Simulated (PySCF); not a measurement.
## Bonding in `C=CCP(C)P(C)C`

Compound: C6H14P2.
Atom-mapped SMILES: `[CH2:1]=[CH:2][CH2:3][P:4]([CH3:5])[P:6]([CH3:7])[CH3:8]` (hydrogens: H9, H10 on C1; H11 on C2; H12, H13 on C3; H14, H15, H16 on C5; H17, H18, H19 on C7; H20, H21, H22 on C8)

Cartesian coordinates in Å at the GFN2-xTB level; atoms count from 1:
```
atom  x, y, z in Å
C1     3.6155    0.1103   -0.5033
C2     2.5250    0.6669   -1.0002
C3     1.2734    0.8947   -0.2301
P4    -0.0742   -0.2509   -0.8646
C5     0.5920   -1.8233   -0.1461
P6    -1.5365    0.1928    0.7195
C7    -2.2363    1.7383   -0.0299
C8    -2.8563   -0.9751    0.1394
H9     4.4964   -0.0514   -1.1008
H10    3.6751   -0.1966    0.5285
H11    2.4914    0.9654   -2.0403
H12    1.4243    0.7189    0.8379
H13    0.9202    1.9187   -0.3810
H14   -0.0592   -2.6512   -0.4199
H15    0.6641   -1.7594    0.9389
H16    1.5799   -2.0013   -0.5690
H17   -1.5587    2.5704    0.1507
H18   -2.3906    1.6207   -1.1015
H19   -3.1867    1.9576    0.4542
H20   -2.5723   -1.9967    0.3835
H21   -3.0158   -0.8889   -0.9343
H22   -3.7813   -0.7405    0.6641
```

Bond orders from the PBE0/pcSseg-1 density (PySCF). Isolated species at its GFN2-xTB geometry (one conformer only).

Where do the orders between heavy atoms depart from those drawn in the SMILES?

The largest departure is 0.078, at C3–P4 (drawn single, 0.922).

Give the Mayer order of every bond, beside its length.

| bond | drawn as | length (Å) | Mayer order |
| --- | --- | --- | --- |
| C1–C2 | double | 1.321 | 1.969 |
| C2–C3 | single | 1.487 | 1.041 |
| C3–P4 | single | 1.879 | 0.922 |
| P4–C5 | single | 1.853 | 0.969 |
| P4–P6 | single | 2.201 | 0.964 |
| P6–C7 | single | 1.855 | 0.970 |
| P6–C8 | single | 1.855 | 0.966 |
| C1–H9 | single | 1.077 | 0.955 |
| C1–H10 | single | 1.078 | 0.954 |
| C2–H11 | single | 1.083 | 0.954 |
| C3–H12 | single | 1.093 | 0.930 |
| C3–H13 | single | 1.094 | 0.931 |
| C5–H14 | single | 1.088 | 0.957 |
| C5–H15 | single | 1.089 | 0.942 |
| C5–H16 | single | 1.089 | 0.946 |
| C7–H17 | single | 1.088 | 0.956 |
| C7–H18 | single | 1.089 | 0.942 |
| C7–H19 | single | 1.089 | 0.957 |
| C8–H20 | single | 1.088 | 0.957 |
| C8–H21 | single | 1.089 | 0.943 |
| C8–H22 | single | 1.089 | 0.957 |

By pair of heavy elements: C–C: lowest C2–C3 (1.041, 1.487 Å), highest C1–C2 (1.969, 1.321 Å). C–P: lowest C3–P4 (0.922, 1.879 Å), highest P6–C7 and P4–C5 (0.970, 1.855 Å). Bonds named together lie within 0.004.

Sum the orders of all bonds at each heavy atom with more than one neighbour and set the sums beside the valence in the SMILES.

C1 3.878 (drawn 4), C2 3.964 (drawn 4), C3 3.824 (drawn 4), P4 2.855 (drawn 3), C5 3.814 (drawn 4), P6 2.900 (drawn 3), C7 3.825 (drawn 4), C8 3.823 (drawn 4). Orders between atoms that aren't bonded are not in these sums.

The Mayer order sums products of elements of PS (density times overlap matrix) between the two atoms' basis functions, so it depends on the basis set.

Time and hardware: the PBE0/pcSseg-1 NMR shielding run behind this (22 atoms in its input) took 54 s of wall time on one thread of Arm Neoverse V1, with a peak memory of 1 GiB. The host was shared, so the time is rough.
